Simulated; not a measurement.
Relaxation path of C3H9Si (intended: SMILES [CH2][SiH](C)C) (torsions set: C3-Si2-C4-H11 = 180 deg, C4-Si2-C3-H8 = 60 deg). Level of theory: PBE/def2-TZVP, unrestricted.

SMILES: [SiH](C)([CH2])C
```xyz
13

C     -0.1755     1.8866     0.3265
Si    -0.0900     0.2339    -0.4908
C     -1.4114    -0.9330     0.2519
C      1.6063    -0.5880    -0.1818
H     -0.4688     2.7801    -0.1955
H      0.0363     2.0324     1.3717
H     -0.3177     0.3712    -1.9386
H     -1.2542    -1.0737     1.3171
H     -1.3795    -1.9090    -0.2213
H     -2.4110    -0.5307     0.1132
H      2.4165     0.0189    -0.5781
H      1.6600    -1.5638    -0.6543
H      1.7891    -0.7249     0.8798
```
Charge 0, spin multiplicity 2.

Energy above the end point at the optimiser's evaluations (trial steps that it rejected included):

```json
[
 {"evaluation": "1", "kcal/mol": "1.29"},
 {"evaluation": "2", "kcal/mol": "0.23"},
 {"evaluation": "3", "kcal/mol": "0.09"},
 {"evaluation": "4", "kcal/mol": "0.09"},
 {"evaluation": "5", "kcal/mol": "0.08"},
 {"evaluation": "6", "kcal/mol": "0.08"},
 {"evaluation": "7", "kcal/mol": "0.08"},
 {"evaluation": "8", "kcal/mol": "0.08"},
 {"evaluation": "9", "kcal/mol": "0.08"},
 {"evaluation": "10", "kcal/mol": "0.08"},
 {"evaluation": "11", "kcal/mol": "0.08"},
 {"evaluation": "12", "kcal/mol": "0.11"},
 {"evaluation": "13", "kcal/mol": "0.08"},
 {"evaluation": "14", "kcal/mol": "0.08"},
 {"evaluation": "15", "kcal/mol": "0.07"},
 {"evaluation": "16", "kcal/mol": "0.07"},
 {"evaluation": "17", "kcal/mol": "0.06"},
 {"evaluation": "18", "kcal/mol": "0.06"},
 {"evaluation": "19", "kcal/mol": "0.06"},
 {"evaluation": "20", "kcal/mol": "0.05"},
 {"evaluation": "21", "kcal/mol": "0.06"},
 {"evaluation": "22", "kcal/mol": "0.04"},
 {"evaluation": "23", "kcal/mol": "0.04"},
 {"evaluation": "24", "kcal/mol": "0.03"},
 {"evaluation": "25", "kcal/mol": "0.03"},
 {"evaluation": "26", "kcal/mol": "0.02"},
 {"evaluation": "27", "kcal/mol": "0.01"},
 {"evaluation": "28", "kcal/mol": "0.00"}
]
```

Distances along the way (Å):

| evaluation | Si2–H7 | Si2–C4 | Si2–C3 |
|---|---|---|---|
| 1 | 1.47 | 1.91 | 1.91 |
| 6 | 1.50 | 1.89 | 1.89 |
| 11 | 1.50 | 1.89 | 1.89 |
| 17 | 1.50 | 1.89 | 1.89 |
| 22 | 1.50 | 1.89 | 1.89 |
| 28 | 1.50 | 1.88 | 1.89 |

Outcome: the intended bonds are there; the force threshold was met on the nearly flat slope of the CH2 rotation, with the energy still falling, so the end point is not quite a minimum (lowest mode 21i cm⁻¹; another run reaches a lower structure with the same bonds) (C1). <S²> = 0.75.
